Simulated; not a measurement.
Numerical settings for the radium ion Ra2+, [Rn]. Calculated with a radial shooting solver on a logarithmic mesh with Libxc functionals: scalar-relativistic Kohn-Sham, BLYP, spin-polarised, spherical densities, point nucleus. The defaults (mesh step 0.008 in ln r, mesh end at 40 bohr or more with all orbitals vanishing there, Anderson mixing 0.5 over 9 steps, residual threshold near 1e-9 with the energy settled to 1e-9 hartree or 1e-11 of itself, here a cap of 52 iterations) give E = -24974.926 hartree and 6p at -28.451 eV in 15 iterations. Run on one thread of a shared host, so times are rough (Arm Neoverse N1): 0.44 s of CPU time, 0.44 s wall, 15 iterations on 2587 mesh points. Changes against that run (0 stands for a change within the tolerance of the run):

[
 {"setting": "mesh step in ln r 0.08", "iterations": "2", "converged": "no", "E (mhartree)": "diverged", "e(6p) (meV)": "-", "CPU (s)": "0.08"},
 {"setting": "mesh step in ln r 0.02", "iterations": "15", "converged": "yes", "E (mhartree)": "+0.00123", "e(6p) (meV)": "0", "CPU (s)": "0.2"},
 {"setting": "mesh step in ln r 0.005", "iterations": "15", "converged": "yes", "E (mhartree)": "0", "e(6p) (meV)": "0", "CPU (s)": "0.69"},
 {"setting": "mesh end (bohr) 8", "iterations": "15", "converged": "yes", "E (mhartree)": "+0.0154", "e(6p) (meV)": "+0.755", "CPU (s)": "0.42"},
 {"setting": "mesh end (bohr) 400", "iterations": "15", "converged": "yes", "E (mhartree)": "0", "e(6p) (meV)": "0", "CPU (s)": "0.45"},
 {"setting": "residual threshold 1e-05", "iterations": "10", "converged": "yes", "E (mhartree)": "0", "e(6p) (meV)": "+0.0161", "CPU (s)": "0.34"},
 {"setting": "residual threshold 0.001", "iterations": "10", "converged": "yes", "E (mhartree)": "0", "e(6p) (meV)": "+0.0161", "CPU (s)": "0.35"},
 {"setting": "mixing 1", "iterations": "12", "converged": "yes", "E (mhartree)": "0", "e(6p) (meV)": "0", "CPU (s)": "0.37"},
 {"setting": "linear mixing, mixing 0.5", "iterations": "30", "converged": "yes", "E (mhartree)": "0", "e(6p) (meV)": "0", "CPU (s)": "0.73"},
 {"setting": "linear mixing, mixing 1", "iterations": "52", "converged": "no", "E (mhartree)": "+9.3e+05", "e(6p) (meV)": "+2.12e+04", "CPU (s)": "3.2"},
 {"setting": "mixing history 20", "iterations": "19", "converged": "yes", "E (mhartree)": "0", "e(6p) (meV)": "0", "CPU (s)": "0.52"},
 {"setting": "iteration cap 3", "iterations": "3", "converged": "no", "E (mhartree)": "-221", "e(6p) (meV)": "-785", "CPU (s)": "0.12"}
]

No run marked as converged misses the energy by more than 1 mhartree. A mesh that ends early acts as a hard wall.
